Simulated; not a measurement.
Es LV, configuration [Kr] 4d9.

Method: Dirac Kohn-Sham, BLYP, spin-unpolarised, spherical densities, finite nucleus; open shells fill j = l - 1/2 first; Fermi nuclear charge, rms radius 5.85 fm (estimated from 0.836 A^(1/3) + 0.57 fm); computed with a radial shooting solver on a logarithmic mesh with Libxc functionals.

Energy parts (eV):
| part | energy |
|---|---|
| total | -866951.99 |
| kinetic | 1123084.34 |
| electron-nucleus | -2155134.73 |
| Hartree | 176928.23 |
| exchange-correlation | -11829.84 |

Orbitals (lengths in bohr, moments of r in powers of bohr; r(90%) holds 90 % of the orbital's charge):
orbital  occ.  eigenvalue (eV)  r(90%)       <r^4>
1s1/2       2        -141390.2  0.0228   1.315e-07
2s1/2       2        -29425.00  0.0801  0.00001711
2p1/2       2        -28579.52  0.0688   9.513e-06
2p3/2       4        -23028.50  0.0838  0.00002056
3s1/2       2        -9618.376   0.193   0.0005864
3p1/2       2        -9231.111   0.185   0.0004874
3p3/2       4        -7903.254   0.211   0.0008353
3d3/2       4        -7302.531   0.188   0.0005134
3d5/2       6        -7044.396   0.195   0.0005948
4s1/2       2        -4290.618   0.380    0.009097
4p1/2       2        -4114.190   0.377    0.008754
4p3/2       4        -3688.380   0.418     0.01322
4d3/2       4        -3418.019   0.409     0.01183
4d5/2       5        -3335.389   0.419     0.01311

The highest occupied level is 4d5/2 at -3335.4 eV. The density falls to 0.001 e/bohr^3 at r = 0.82 bohr.

Cost: the calculation behind this took 0.09 s of wall time on one thread (processor not recorded).
